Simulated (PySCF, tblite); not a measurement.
Isomers of C5H14N2Si2. All values are computed: GFN2-xTB (tblite) harmonic vibrations without scaling, gas phase. This tight-binding method is rough: wavenumbers can miss measured ones by several per cent, in bad cases by 10 to 20. Modes of hydrogen on silicon can be 10 to 20 % off. One conformer each.

Electronic energies: PBE0/pcSseg-1 single points on the GFN2-xTB geometries (PySCF, gas phase).

| SMILES | electronic energy, lowest = 0 (kJ/mol) |
| --- | --- |
| C/C=C/[Si@H]1CCN[SiH2]N1 | 0.0 |
| CN(C)[SiH2]C[SiH2]CC#N | 157.5 |
| CCN([SiH3])[SiH2]CCC#N | 135.9 |
| CC(C)[Si@H](CC#N)[SiH2]N | 116.6 |
| CC(C)([SiH2]N)[SiH2]CC#N | 127.8 |
| C/C=C\[Si@@H]1CNC[SiH2]N1 | 111.6 |
| C[Si@H]1NC[SiH2]N1C1CC1 | 68.2 |
| C=CCN1[SiH2]CN[Si@H]1C | 59.1 |
| C[SiH2]C[Si@@H](C#N)N(C)C | 104.3 |

**Question.** How do GFN2-xTB zero-point energies change the relative energies?

**Answer.** 
```
                   SMILES  ZPE (kJ/mol)  of it from modes above 1550 cm⁻¹  electronic (kJ/mol)  with ZPE, lowest = 0 (kJ/mol)  lowest mode (cm⁻¹)  rings
 C/C=C/[Si@H]1CCN[SiH2]N1         477.5                             252.0                  0.0                            0.0                  31      1
   C=CCN1[SiH2]CN[Si@H]1C         474.2                             249.7                 59.1                           55.8                  43      1
  C[Si@H]1NC[SiH2]N1C1CC1         478.7                             241.2                 68.2                           69.4                  39      2
C[SiH2]C[Si@@H](C#N)N(C)C         467.2                             250.1                104.3                           94.0                  14      0
C/C=C\[Si@@H]1CNC[SiH2]N1         476.8                             250.7                111.6                          111.0                  38      1
 CC(C)[Si@H](CC#N)[SiH2]N         470.6                             255.8                116.6                          109.7                  28      0
 CC(C)([SiH2]N)[SiH2]CC#N         463.7                             252.9                127.8                          114.0                  29      0
   CCN([SiH3])[SiH2]CCC#N         462.4                             242.1                135.9                          120.8                  29      0
   CN(C)[SiH2]C[SiH2]CC#N         462.9                             244.7                157.5                          142.9                  18      0
```

The zero-point energies span 16.3 kJ/mol, from `CCN([SiH3])[SiH2]CCC#N` to `C[Si@H]1NC[SiH2]N1C1CC1`. The lowest isomer stays, but the order above it changes.

**Question.** And how do the electronic energies of GFN2-xTB itself compare?

**Answer.** `C/C=C/[Si@H]1CCN[SiH2]N1` 14.0; `C=CCN1[SiH2]CN[Si@H]1C` 31.5; `C[Si@H]1NC[SiH2]N1C1CC1` 0.0; `C[SiH2]C[Si@@H](C#N)N(C)C` 215.4; `C/C=C\[Si@@H]1CNC[SiH2]N1` 121.7; `CC(C)[Si@H](CC#N)[SiH2]N` 191.9; `CC(C)([SiH2]N)[SiH2]CC#N` 183.6; `CCN([SiH3])[SiH2]CCC#N` 67.5; `CN(C)[SiH2]C[SiH2]CC#N` 171.0 kJ/mol, lowest = 0. Against the energies above, taken from the same isomer `C/C=C/[Si@H]1CCN[SiH2]N1`, the largest difference is 97.1 kJ/mol.

**Question.** What do entropy and thermal enthalpy add at 298.15 K and 1 bar (rigid rotor, harmonic oscillator, one conformer each)?

**Answer.** 
| SMILES | point group | symmetry number | S (J/(mol K)) | H − H(0) (kJ/mol) | ZPE + H − H(0) − TS (kJ/mol) |
| --- | --- | --- | --- | --- | --- |
| C/C=C/[Si@H]1CCN[SiH2]N1 | C1 | 1 | 464.3 | 35.38 | 374.5 |
| C=CCN1[SiH2]CN[Si@H]1C | C1 | 1 | 466.9 | 35.91 | 370.9 |
| C[Si@H]1NC[SiH2]N1C1CC1 | C1 | 1 | 452.1 | 34.08 | 378.0 |
| C/C=C\[Si@@H]1CNC[SiH2]N1 | C1 | 1 | 461.3 | 35.03 | 374.3 |
| CC(C)[Si@H](CC#N)[SiH2]N | C1 | 1 | 495.1 | 39.59 | 362.6 |
| CC(C)([SiH2]N)[SiH2]CC#N | C1 | 1 | 494.4 | 39.48 | 355.8 |
| CCN([SiH3])[SiH2]CCC#N | C1 | 1 | 494.1 | 37.92 | 353.0 |

Not tabulated: `C[SiH2]C[Si@@H](C#N)N(C)C` (lowest mode only 14 cm⁻¹); `CN(C)[SiH2]C[SiH2]CC#N` (lowest mode only 18 cm⁻¹).

Wall times with 23 atoms in the input: PBE0/pcSseg-1 NMR shielding in PySCF (9 runs), 40 s to 2 min each. They ran on one thread of various Arm Neoverse and Intel Xeon processors. Each time covers all that its run computed. The hosts were shared with other jobs.
